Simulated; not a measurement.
Relaxation of (HBe-mu-NMe2)2 (C4H14Be2N2) with RKS PBE-D4/def2-SVP.

```sh
$ dft run in.yaml --threads 4 --pin off --events-out ev --progress --plain --max-ram 4787MiB
```

```yaml
crystal:
  periodic: [false, false, false]
  atoms:
    - {symbol: Be, position_ang: [-1.051840, -0.325430, 0.251960]}
    - {symbol: Be, position_ang: [0.979770, 0.476490, -0.297860]}
    - {symbol: C, position_ang: [-0.847160, 0.461990, -2.456350]}
    - {symbol: C, position_ang: [0.169870, -1.455300, -1.495170]}
    - {symbol: C, position_ang: [0.848580, -0.573830, 2.298390]}
    - {symbol: C, position_ang: [-0.137220, 1.491480, 1.668710]}
    - {symbol: N, position_ang: [-0.294810, -0.105970, -1.244080]}
    - {symbol: N, position_ang: [0.257900, 0.175040, 1.208410]}
    - {symbol: H, position_ang: [-2.239420, -0.729740, 0.566370]}
    - {symbol: H, position_ang: [2.122950, 0.992070, -0.614050]}
    - {symbol: H, position_ang: [-0.096320, 0.506380, -3.255580]}
    - {symbol: H, position_ang: [-1.193600, 1.475270, -2.259590]}
    - {symbol: H, position_ang: [-1.698950, -0.125850, -2.821590]}
    - {symbol: H, position_ang: [-0.645840, -2.108880, -1.829340]}
    - {symbol: H, position_ang: [0.585100, -1.883870, -0.584190]}
    - {symbol: H, position_ang: [0.954770, -1.477220, -2.261760]}
    - {symbol: H, position_ang: [0.139190, -0.706200, 3.125480]}
    - {symbol: H, position_ang: [1.741440, -0.071860, 2.692880]}
    - {symbol: H, position_ang: [1.144800, -1.561750, 1.946860]}
    - {symbol: H, position_ang: [0.721610, 2.064130, 2.040370]}
    - {symbol: H, position_ang: [-0.879920, 1.431890, 2.474000]}
    - {symbol: H, position_ang: [-0.580880, 2.051160, 0.846150]}
basis:
  gaussian: {orbitals: def2-SVP}
hamiltonian: {xc: pbe, dispersion: d4}
scf: {lower_state_search: "off"}
output: {orbitals: {seedname: orbitals}}
relax: {f_tol: 0.02, max_steps: 100}
```

Run time 17 s (4 threads of Arm Neoverse V1 on a shared host).

Positions (Å) and forces (eV/Å) at steps 1, 2, 3, 4, 5, 7 of 7:

```xyz
22
step=1 energy=-8143.3096 eV
Be   -1.052   -0.325    0.252    0.359    0.159   -0.088
Be    0.980    0.476   -0.298   -0.365   -0.126    0.109
C    -0.847    0.462   -2.456    0.051    0.116    0.356
C     0.170   -1.455   -1.495   -0.020   -0.172   -0.327
C     0.849   -0.574    2.298   -0.058   -0.068   -0.310
C    -0.137    1.491    1.669    0.029    0.056    0.191
N    -0.295   -0.106   -1.244   -0.056    0.314    0.254
N     0.258    0.175    1.208    0.025   -0.269   -0.303
H    -2.239   -0.730    0.566   -0.993   -0.338    0.265
H     2.123    0.992   -0.614    0.957    0.432   -0.263
H    -0.096    0.506   -3.256    0.361    0.034   -0.377
H    -1.194    1.475   -2.260   -0.237    0.620    0.029
H    -1.699   -0.126   -2.822   -0.414   -0.272   -0.167
H    -0.646   -2.109   -1.829   -0.401   -0.416   -0.146
H     0.585   -1.884   -0.584    0.385   -0.519    0.666
H     0.955   -1.477   -2.262    0.455   -0.078   -0.377
H     0.139   -0.706    3.125   -0.342   -0.073    0.393
H     1.741   -0.072    2.693    0.435    0.234    0.184
H     1.145   -1.562    1.947    0.214   -0.617   -0.109
H     0.722    2.064    2.040    0.431    0.361    0.163
H    -0.880    1.432    2.474   -0.430    0.021    0.396
H    -0.581    2.051    0.846   -0.383    0.602   -0.538
22
step=2 energy=-8143.5302 eV
Be   -1.075   -0.341    0.260    0.112    0.073   -0.020
Be    1.008    0.481   -0.303   -0.125   -0.020    0.045
C    -0.844    0.482   -2.417    0.025   -0.049    0.019
C     0.186   -1.502   -1.502    0.001   -0.172   -0.247
C     0.845   -0.582    2.272   -0.015    0.050    0.019
C    -0.154    1.528    1.660    0.021    0.089    0.207
N    -0.278   -0.136   -1.227    0.004   -0.006    0.008
N     0.246    0.195    1.195   -0.008   -0.003   -0.036
H    -2.305   -0.758    0.585   -0.307   -0.105    0.081
H     2.190    1.017   -0.631    0.295    0.133   -0.082
H    -0.095    0.543   -3.232    0.086    0.035   -0.117
H    -1.188    1.506   -2.194   -0.049    0.159    0.050
H    -1.713   -0.096   -2.794   -0.127   -0.050   -0.059
H    -0.640   -2.160   -1.843   -0.121   -0.093   -0.039
H     0.616   -1.968   -0.593    0.082   -0.088    0.174
H     0.978   -1.522   -2.280    0.119    0.001   -0.104
H     0.132   -0.721    3.111   -0.086   -0.041    0.122
H     1.750   -0.082    2.674    0.134    0.046    0.062
H     1.143   -1.581    1.913    0.045   -0.159   -0.065
H     0.713    2.110    2.035    0.124    0.090    0.041
H    -0.907    1.471    2.473   -0.118   -0.005    0.106
H    -0.608    2.114    0.837   -0.090    0.115   -0.166
22
step=3 energy=-8143.5719 eV
Be   -1.072   -0.349    0.264   -0.080   -0.015    0.034
Be    1.013    0.474   -0.301    0.075    0.046   -0.007
C    -0.841    0.479   -2.408   -0.017    0.041   -0.003
C     0.191   -1.548   -1.552    0.018   -0.088   -0.063
C     0.842   -0.563    2.288    0.019   -0.038    0.015
C    -0.161    1.562    1.684   -0.016    0.076    0.051
N    -0.265   -0.177   -1.235    0.081   -0.207   -0.002
N     0.240    0.222    1.211   -0.065    0.152   -0.019
H    -2.328   -0.773    0.594    0.030    0.010   -0.009
H     2.219    1.021   -0.636   -0.030   -0.013    0.007
H    -0.098    0.563   -3.236   -0.025    0.001    0.042
H    -1.175    1.504   -2.148    0.014   -0.042   -0.010
H    -1.725   -0.079   -2.795    0.034    0.024    0.026
H    -0.648   -2.197   -1.899    0.020    0.055    0.014
H     0.629   -2.041   -0.651   -0.032    0.047   -0.050
H     0.981   -1.554   -2.340   -0.041    0.031    0.031
H     0.129   -0.712    3.133    0.019    0.007   -0.032
H     1.756   -0.069    2.693   -0.031   -0.012   -0.019
H     1.138   -1.566    1.918   -0.009    0.026    0.006
H     0.712    2.148    2.059   -0.023   -0.042   -0.015
H    -0.920    1.504    2.500    0.035   -0.019   -0.030
H    -0.619    2.154    0.856    0.025   -0.040    0.033
22
step=4 energy=-8143.5969 eV
Be   -1.068   -0.353    0.266   -0.010    0.011   -0.011
Be    1.014    0.469   -0.297   -0.006    0.012   -0.012
C    -0.812    0.449   -2.347    0.022   -0.131   -0.111
C     0.209   -1.634   -1.612   -0.038   -0.022   -0.172
C     0.813   -0.525    2.240   -0.007    0.102    0.123
C    -0.177    1.637    1.734    0.043   -0.001    0.157
N    -0.220   -0.283   -1.226    0.013    0.106    0.203
N     0.202    0.318    1.210   -0.016   -0.077   -0.172
H    -2.329   -0.766    0.587    0.017    0.003   -0.003
H     2.211    1.026   -0.642   -0.014   -0.009    0.006
H    -0.086    0.568   -3.183   -0.008    0.010    0.000
H    -1.127    1.463   -2.029   -0.007    0.044    0.038
H    -1.712   -0.074   -2.743   -0.001    0.012   -0.002
H    -0.648   -2.247   -1.975    0.005   -0.017   -0.008
H     0.654   -2.169   -0.747    0.026   -0.033    0.047
H     0.980   -1.604   -2.416    0.005   -0.017   -0.008
H     0.114   -0.701    3.089    0.006   -0.006    0.000
H     1.739   -0.059    2.649    0.000   -0.008    0.002
H     1.092   -1.514    1.827    0.004   -0.040   -0.044
H     0.709    2.192    2.119   -0.006    0.012    0.004
H    -0.920    1.549    2.559   -0.003    0.013    0.003
H    -0.638    2.258    0.938   -0.026    0.034   -0.045
22
step=5 energy=-8143.6024 eV
Be   -1.068   -0.348    0.266    0.021   -0.025   -0.002
Be    1.011    0.473   -0.296    0.002   -0.033    0.003
C    -0.797    0.421   -2.330   -0.026    0.080    0.020
C     0.211   -1.671   -1.658    0.044   -0.058    0.078
C     0.799   -0.495    2.229    0.017   -0.070   -0.040
C    -0.178    1.669    1.776   -0.032    0.047   -0.051
N    -0.200   -0.328   -1.219    0.016   -0.058   -0.028
N     0.184    0.361    1.208   -0.022    0.077    0.032
H    -2.328   -0.760    0.584   -0.014    0.001    0.001
H     2.206    1.029   -0.643    0.008    0.010   -0.005
H    -0.076    0.553   -3.169    0.006   -0.007    0.011
H    -1.104    1.432   -1.991   -0.012    0.014   -0.025
H    -1.703   -0.089   -2.729    0.006   -0.007    0.011
H    -0.654   -2.267   -2.031   -0.013    0.027    0.009
H     0.663   -2.239   -0.815   -0.009    0.009   -0.021
H     0.972   -1.625   -2.471   -0.006    0.030    0.007
H     0.104   -0.683    3.079   -0.006    0.006   -0.012
H     1.730   -0.041    2.639   -0.006    0.007   -0.012
H     1.071   -1.481    1.797    0.010   -0.010    0.021
H     0.714    2.209    2.166    0.009   -0.018   -0.008
H    -0.914    1.566    2.606    0.003   -0.020   -0.006
H    -0.643    2.315    1.000    0.005   -0.001    0.015
22
step=7 energy=-8143.6042 eV
Be   -1.067   -0.351    0.267    0.000    0.001    0.000
Be    1.012    0.470   -0.296    0.000    0.001    0.000
C    -0.790    0.417   -2.312    0.001   -0.001    0.002
C     0.217   -1.688   -1.661    0.001   -0.001    0.002
C     0.791   -0.490    2.209   -0.001    0.000   -0.003
C    -0.183    1.686    1.781    0.000    0.000    0.000
N    -0.190   -0.348   -1.211    0.000   -0.001   -0.001
N     0.174    0.383    1.202    0.000    0.001    0.000
H    -2.329   -0.763    0.582    0.001    0.000    0.000
H     2.207    1.028   -0.645    0.000   -0.001    0.000
H    -0.071    0.555   -3.151    0.000    0.000    0.000
H    -1.095    1.427   -1.964    0.000    0.000    0.001
H    -1.699   -0.088   -2.711   -0.001    0.000    0.000
H    -0.653   -2.274   -2.036    0.000   -0.001    0.000
H     0.670   -2.263   -0.825    0.000    0.000   -0.001
H     0.974   -1.632   -2.476    0.001    0.000   -0.001
H     0.099   -0.685    3.060    0.000   -0.001    0.000
H     1.725   -0.043    2.620    0.000    0.000   -0.001
H     1.060   -1.473    1.767   -0.001    0.000   -0.001
H     0.714    2.217    2.173    0.001    0.001    0.001
H    -0.915    1.574    2.614   -0.001    0.001    0.001
H    -0.649    2.340    1.014    0.000    0.001    0.001
```

Another isomer (singlet) lies 1.91 eV lower at PBE0-D4/def2-TZVP; other spin states weren't run for this one.
